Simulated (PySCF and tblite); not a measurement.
5 regioisomers of C8H7ClO:

```tsv
isomer	SMILES
A	[OH:1][c:2]1[c:3]([Cl:4])[cH:5][cH:6][c:7]2[c:8]1[CH2:9][CH2:10]2
B	[OH:1][C@@H:2]1[CH2:3][c:4]2[cH:5][cH:6][c:7]([Cl:8])[cH:9][c:10]21
C	[OH:1][C@@H:2]1[CH2:3][c:4]2[cH:5][c:6]([Cl:7])[cH:8][cH:9][c:10]21
D	[OH:1][c:2]1[cH:3][c:4]([Cl:5])[c:6]2[c:7]([cH:8]1)[CH2:9][CH2:10]2
E	[OH:1][c:2]1[cH:3][c:4]([Cl:5])[cH:6][c:7]2[c:8]1[CH2:9][CH2:10]2
```

Computed spectrum of one of them (conformer average at 298.15 K; GFN2-xTB geometries, energies revPBE/pcseg-1 (IEF-PCM, chloroform) (D3(BJ) added where defined), GIAO shieldings mPW1PW91/pcSseg-1 (IEF-PCM, chloroform); references on GFN2-xTB geometries), in ppm: ¹H (against TMS): 7.64 (1H), 7.05 (1H), 3.31 (2H), 3.26 (2H). ¹³C (against TMS): 154.7 (1C), 153.0 (1C), 134.8 (1C), 134.8 (1C), 128.0 (1C), 121.7 (1C), 30.7 (1C), 28.9 (1C). Of the H, only those on carbon are given.

Task: Which isomer is it?

Result: A. Signals are matched in order of shift, without assignment. After a straight-line scaling (slope 0.85 to 1.15) of computed carbon shifts, the largest errors are A 0.9 ppm (at 154.7), B 26.3 ppm (at 30.7), C 26.0 ppm (at 30.7), D 9.7 ppm (at 128.0), E 10.5 ppm (at 134.8). Assigned: ¹H (against TMS): 7.64 (H5, 1H), 7.05 (H6, 1H), 3.31 (H9, 2H), 3.26 (H10, 2H). ¹³C (against TMS): 154.7 (C7), 153.0 (C2), 134.8 (C5), 134.8 (C8), 128.0 (C3), 121.7 (C6), 30.7 (C10), 28.9 (C9). For comparison, at another level (GFN2-xTB geometries, energies PBE0/pcSseg-1 (D3(BJ) added where defined), GIAO shieldings PBE0/pcSseg-1) the isomers give: A: ¹H (against TMS): 7.51 (H5, 1H), 6.88 (H6, 1H), 3.26 (H9, 2H), 3.16 (H10, 2H). ¹³C (against TMS): 152.6 (C2), 152.5 (C7), 133.9 (C5), 133.5 (C8), 127.8 (C3), 120.4 (C6), 29.7 (C10), 28.2 (C9). B: ¹H (against TMS): 7.58 (H6, 1H), 7.52 (H9, 1H), 7.40 (H5, 1H), 5.29 (H2, 1H), 3.69 (H3a, 1H), 2.89 (H3b, 1H). ¹³C (against TMS): 156.7 (C10), 146.8 (C4), 144.6 (C7), 135.8 (C6), 130.2 (C5), 129.4 (C9), 74.4 (C2), 44.0 (C3). C: ¹H (against TMS): 7.53 (H8, 1H), 7.50 (H9, 1H), 7.42 (H5, 1H), 5.27 (H2, 1H), 3.73 (H3a, 1H), 2.91 (H3b, 1H). ¹³C (against TMS): 153.1 (C10), 150.6 (C4), 146.7 (C6), 133.6 (C8), 130.3 (C5), 129.3 (C9), 74.3 (C2), 44.5 (C3). D: ¹H (against TMS): 6.73 (H3, 1H), 6.61 (H8, 1H), 3.18 (H10, 2H), 3.11 (H9, 2H). ¹³C (against TMS): 164.3 (C2), 153.5 (C7), 139.5 (C4), 137.8 (C6), 118.0 (C3), 112.4 (C8), 28.9 (C9), 28.6 (C10). E: ¹H (against TMS): 6.88 (H6, 1H), 6.86 (H3, 1H), 3.18 (H10, 2H), 3.11 (H9, 2H). ¹³C (against TMS): 157.9 (C2), 153.6 (C7), 145.6 (C4), 128.5 (C8), 121.2 (C6), 119.4 (C3), 29.9 (C10), 26.8 (C9). H not on carbon is left out.

H on N, O and S are left out: they exchange, and hydrogen bonds move them by several ppm. Shifts are unscaled: against experiment ¹³C can be off by 15 ppm or more and ¹H by 0.8 ppm. The search found a single conformer for at least one isomer; other rotamers may be missing. The cap on conformers cut off some of the population, so the set may be incomplete.

Run time: the calculation behind this (17 atoms in its input) took 6.2 min of wall time on one thread of AMD EPYC 7B13, with a peak memory of 1.2 GiB. The host was shared with other jobs, which can slow a run.
